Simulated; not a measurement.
All-electron atom: Cf93+ in [He] 2s2 2p1.

All-electron calculation, Dirac Kohn-Sham, PBE, spin-unpolarised, spherical densities, finite nucleus; open shells fill j = l - 1/2 first; Fermi nuclear charge, rms radius 5.84 fm (estimated from 0.836 A^(1/3) + 0.57 fm). Program: a radial shooting solver on a logarithmic mesh with Libxc functionals.

Energy parts (eV):
| part | energy |
|---|---|
| total | -418691.45 |
| kinetic | 602201.19 |
| electron-nucleus | -1028939.42 |
| Hartree | 11432.10 |
| exchange-correlation | -3385.32 |

Orbitals (lengths in bohr, moments of r in powers of bohr; <r^-3> diverges for s and p1/2):
orbital,occ.,eigenvalue (eV),<r^2>,<r>,<r^-3>,<r^4>,small-component weight
1s1/2,2,-148263.9,0.0002167,0.01237,-,1.370e-07,1.48e-01
2s1/2,2,-37348.85,0.002981,0.04961,-,0.00001584,3.74e-02
2p1/2,1,-36956.44,0.001988,0.03949,-,8.539e-06,3.73e-02
2p3/2,0,-31237.91,0.003010,0.04983,48900,0.00001744,3.13e-02

The highest occupied level is 2p1/2 at -36956 eV. Summed over all electrons, <r^2> = 0.008384 bohr^2, which gives a Langevin (diamagnetic) susceptibility term of -0.00664 x 10^-6 cm^3/mol. The density falls to 0.001 e/bohr^3 at r = 0.21 bohr. The electron density at the nucleus is 9.757e+06 e/bohr^3.

The run behind this took 0.03 s (wall time) on one thread (processor not recorded).
